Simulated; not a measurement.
`[SiH3]OCS` and `FCO[SiH3]` differ in one atom or group.

PBE0-D4/def2-TZVP geometries, multiplicity 1. Each molecule was computed in one conformer, which needn't be the lowest.

| property | `[SiH3]OCS` |
| --- | --- |
| LUMO energy (ωB97M-V/def2-TZVPP) / eV | 1.70 |
| HOMO–LUMO gap (PBE0/def2-TZVPP) / eV | 7.26 |
| ideal-gas entropy at 298 K and 1 bar (rigid rotor, harmonic PBE0-D4/def2-TZVP) / J/(mol·K) | 346 |
| HOMO energy (B3LYP/def2-TZVPP) / eV | -6.98 |
| HOMO–LUMO gap (ωB97M-V/def2-TZVPP) / eV | 11.18 |
| HOMO energy (PBE0/def2-TZVPP) / eV | -7.22 |

Q: Give the same properties after the change, and the shifts. (An estimate is asked.)

A: The calculation gave: 
```
                                                                                  property  `FCO[SiH3]`  shift
                                                     LUMO energy (ωB97M-V/def2-TZVPP) / eV         1.89   0.19
                                                      HOMO–LUMO gap (PBE0/def2-TZVPP) / eV         9.03   1.77
ideal-gas entropy at 298 K and 1 bar (rigid rotor, harmonic PBE0-D4/def2-TZVP) / J/(mol·K)          316    -30
                                                       HOMO energy (B3LYP/def2-TZVPP) / eV        -8.62  -1.64
                                                   HOMO–LUMO gap (ωB97M-V/def2-TZVPP) / eV        13.09   1.91
                                                        HOMO energy (PBE0/def2-TZVPP) / eV        -8.83  -1.61
```

With PBE0 the HOMO falls by 1.61 eV and the LUMO rises by 0.17 eV, so the gap widens by about 1.78 eV. PBE moves the HOMO by -1.28 eV and ωB97M-V by -1.72 eV. The zero-point energy changes by -16.5 kJ/mol with -3 modes. Modes under 60 cm⁻¹, often nearly free rotors, make the harmonic entropy too high.

B3LYP here is the variant with VWN-RPA as its local correlation; programs differ in this.

Positive LUMOs are unbound, so they and the gaps depend on the basis.

Wall times of runs on species here (9 to 10 atoms): PBE0-D4/def2-TZVPP single point (2 runs), 2.6 to 3.3 s each; B97M-V/def2-TZVPP single point (2 runs), 6 to 11 s each; wB97M-V/def2-TZVPP single point (2 runs), 8.5 to 13 s each; PBE0-D4/def2-TZVP relaxation (2 runs), 16 to 45 s each; PBE0-D4/def2-TZVP vibrational analysis (2 runs), 97 s to 2 min each. They ran on 2 threads of Arm Neoverse V1 or Intel Xeon Platinum 8581C. The hosts were shared, so the times are rough. The program was a development build.
